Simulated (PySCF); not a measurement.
# 29Si chemical shifts

[PySCF: structure optimised with GFN2-xTB; shieldings: GIAO PBE0/pcSseg-1; relativity neglected; one computed conformer; one averaged value for each set of equivalent atoms; no solvent model]

Shieldings were converted by a linear fit to measured shifts: 29Si: δ = 279.94 − 0.822σ (rms 8.9 ppm, 72 shifts, 25.8 ppm with the 6 outliers that the fit left out vs TMS, solution or neat liquid). Occasional misses reach two or three times the rms, and more in compound classes unlike the fitted ones.

Give the 29Si shifts of `[SiH3]Cc1ccoc1`, `C=C1C=CO[SiH2]C1`, `C[C@@H](C(=O)[SiH3])[S@@](C)=O`, `CS[Si@@H](N)C[SiH2][SiH2]C#N`, `C/N=C\CN(C)[SiH2]S`.

Answers


```
                                                        compound                                        environment  δ (ppm)
                                                  [SiH3]Cc1ccoc1                           silicon bonded to C, 3 H    -60.3
                                                C=C1C=CO[SiH2]C1  silicon bonded to C, O, 2 H, in a 6-membered ring    -21.8
                                  C[C@@H](C(=O)[SiH3])[S@@](C)=O                           silicon bonded to C, 3 H    -65.3
[CH3:1][S:2][Si@@H:3]([NH2:4])[CH2:5][SiH2:6][SiH2:7][C:8]#[N:9]                  Si3: silicon bonded to C, N, S, H     -4.5
[CH3:1][S:2][Si@@H:3]([NH2:4])[CH2:5][SiH2:6][SiH2:7][C:8]#[N:9]                  Si6: silicon bonded to C, Si, 2 H    -72.7
[CH3:1][S:2][Si@@H:3]([NH2:4])[CH2:5][SiH2:6][SiH2:7][C:8]#[N:9]                  Si7: silicon bonded to C, Si, 2 H    -89.8
                                              C/N=C\CN(C)[SiH2]S                        silicon bonded to N, S, 2 H    -28.4
```

Run times: 5 timed runs behind this (PBE0/pcSseg-1 NMR shielding; inputs of 15 to 21 atoms) took 18 to 96 s of wall time each (median 41 s), on one thread of various Arm Neoverse and Intel Xeon processors (where recorded). Some hosts were shared with other jobs.
